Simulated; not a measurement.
input.yaml

```yaml
crystal:
  periodic: [false, false, false]
  atoms:
    - { symbol: C, position_ang: [-0.41545, 0.87203, -0.77697] }
    - { symbol: O, position_ang: [0.56369, 0.00764, -0.15933] }
    - { symbol: As, position_ang: [0.00661, -0.93153, 1.57299] }
    - { symbol: H, position_ang: [-0.01201, 1.21565, -1.73086] }
    - { symbol: H, position_ang: [-1.31079, 0.27718, -0.95933] }
    - { symbol: H, position_ang: [-0.66517, 1.72739, -0.14568] }
    - { symbol: H, position_ang: [1.3759, 0.52128, -0.00783] }
    - { symbol: H, position_ang: [-0.77202, -1.91069, 0.75805] }
    - { symbol: H, position_ang: [1.22923, -1.77894, 1.44895] }
total_charge: 1
basis:
  gaussian: { orbitals: def2-SVP }
hamiltonian:
  xc: pbe
  dispersion: d4
relax:
  f_tol: 0.015
  max_steps: 40
```

Run as:

```bash
$ dft run input.yaml --threads 1 --pin off --max-ram 2048MiB --backend cpu --events-out ev --progress --plain --runs-dir out
```

Hardware: 1 thread of Arm Neoverse V1 (shared host).

Question: Roughly how long does this run take, and how much memory?

Answer: 15 s, with a peak of 0.12 GiB, for 5 ionic steps.
